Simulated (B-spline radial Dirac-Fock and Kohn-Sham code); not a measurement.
Po⁺: L3-M45M45 lines in intermediate coupling

System: polonium as Po⁺, configuration [Xe] 4f14 5d10 6s2 6p3.

Input file task.json (cfg lists n, l and occupation; rrms is the nuclear radius in fm):

```json
{"items": [{
  "Z": 84,
  "q": 1,
  "cfg": [[1, 0, 2], [2, 0, 2], [2, 1, 6], [3, 0, 2], [3, 1, 6], [3, 2, 10], [4, 0, 2], [4, 1, 6], [4, 2, 10], [4, 3, 14], [5, 0, 2], [5, 1, 6], [5, 2, 10], [6, 0, 2], [6, 1, 3]],
  "A": 209,
  "rrms": 5.5628,
  "do": ["binding", "quiet", "double"]
}]}
```

Command: `python xray_run.py task.json out`

Calculated with a radial B-spline solver, using Dirac-Fock energy differences between relaxed states, corrected for Breit and QED terms. The two-hole levels come from diagonalising the Coulomb interaction among the jj configurations; intensities are independent-particle Coulomb rates. Kinetic energies are from the vacuum level. Electron correlation is not included. Open outer shells are spectators and are not coupled to the holes.

```csv
kinetic energy (eV),J,leading jj holes (weight),leading LS term (weight),intensity (%)
8091.2,0,M4M4 (0.99),³P0 (0.52),0.5
8118.5,2,M4M4 (1.00),³F2 (0.62),2.7
8222.5,4,M4M5 (1.00),¹G4 (0.85),47.7
8223.7,1,M4M5 (1.00),³P1 (1.00),0.5
8228.8,2,M4M5 (1.00),³P2 (0.51),6.0
8239.8,3,M4M5 (1.00),³F3 (1.00),7.9
8319.4,0,M5M5 (0.99),¹S0 (0.52),1.5
8342.2,2,M5M5 (1.00),¹D2 (0.49),8.1
8352.0,4,M5M5 (1.00),³F4 (0.85),25.0
```

The strongest line, by its leading LS label ¹G4, lies at 8222.5 eV. The mean weight of the leading component is 1.00 in jj and 0.71 in LS coupling, so jj labels describe these levels better.
